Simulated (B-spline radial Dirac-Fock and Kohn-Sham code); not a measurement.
## Magnetic form factor of the 4d shell of Mt⁶⁴⁺

System: Mt⁶⁴⁺, configuration [Kr] 4d9 (predicted ground configuration).

Level of theory: configuration-average Dirac-Fock orbitals; a radial atomic solver. ⟨j_K⟩ is the integral of the 4d radial density with the spherical Bessel function j_K(4πsr), s = sin θ/λ.

```
s (Å⁻¹)    ⟨j0⟩    ⟨j2⟩    ⟨j4⟩
      0  1.0000  0.0000  0.0000
   0.05  0.9987  0.0005  0.0000
    0.1  0.9948  0.0021  0.0000
   0.15  0.9883  0.0047  0.0000
    0.2  0.9793  0.0082  0.0000
   0.25  0.9679  0.0128  0.0001
    0.3  0.9540  0.0182  0.0001
   0.35  0.9379  0.0245  0.0002
    0.4  0.9196  0.0317  0.0004
   0.45  0.8992  0.0395  0.0006
    0.5  0.8769  0.0480  0.0009
    0.6  0.8270  0.0667  0.0018
    0.7  0.7713  0.0871  0.0032
    0.8  0.7110  0.1083  0.0052
    0.9  0.6477  0.1297  0.0080
      1  0.5826  0.1505  0.0116
    1.1  0.5172  0.1701  0.0160
    1.2  0.4528  0.1878  0.0214
    1.4  0.3312  0.2158  0.0345
    1.6  0.2251  0.2318  0.0504
```

Radial moments of the shell: ⟨r²⟩ = 0.07074, ⟨r⁴⟩ = 0.007323, ⟨r⁶⟩ = 0.0009921 in powers of bohr.

Values without a named source are computed, but for edge energies of neutral atoms, which are taken from tables.
